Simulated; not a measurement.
The numbers below are computed, except where a source is named.
Species: Db2+. Configuration: [Rn] 5f14 6d2 7s1. Code: a radial shooting solver on a logarithmic mesh with Libxc functionals. Model: non-relativistic Kohn-Sham, BLYP, spin-polarised, spherical densities, point nucleus; open shells are filled with parallel spins first (spin-orbit coupling, left out, can overturn this in heavy ions); relativity is left out, which matters for an element this heavy.

Radial electron density D(r) = 4 pi r^2 rho(r):

| r (bohr) | D(r) (e/bohr) | spin D(r) |
|---|---|---|
| 0.002387 | 36.41 | 0.000866 |
| 0.003287 | 57.21 | 0.00133 |
| 0.004527 | 83.82 | 0.00186 |
| 0.006284 | 112.5 | 0.00224 |
| 0.008654 | 132.6 | 0.00204 |
| 0.01192 | 136.5 | 0.000951 |
| 0.01641 | 129.2 | -0.000299 |
| 0.0226 | 135.4 | 0.00132 |
| 0.03112 | 170.8 | 0.0105 |
| 0.04321 | 200.0 | 0.0292 |
| 0.0595 | 183.7 | 0.0507 |
| 0.08194 | 180.4 | 0.0568 |
| 0.1128 | 200.8 | 0.0168 |
| 0.1554 | 158.4 | 0.00338 |
| 0.2157 | 150.2 | 0.109 |
| 0.2971 | 136.5 | 0.0351 |
| 0.4091 | 64.13 | 0.0818 |
| 0.5634 | 63.34 | 0.235 |
| 0.7759 | 46.33 | -0.0192 |
| 1.077 | 21.19 | 0.444 |
| 1.483 | 11.16 | 1.15 |
| 2.043 | 4.130 | 1.25 |
| 2.813 | 1.263 | 0.926 |
| 3.874 | 0.3986 | 0.386 |
| 5.377 | 0.05727 | 0.0572 |
| 7.405 | 0.002306 | 0.00231 |

D(r) has 5 maxima, at r = 0.0109, 0.0446, 0.110, 0.247, 0.586 bohr, and minima at 0.0181, 0.0715, 0.187, 0.461 bohr, inside which lie 1.89, 11.37, 31.61, 61.93 electrons.

The run behind this took 0.37 s of wall time on one thread (processor not recorded).
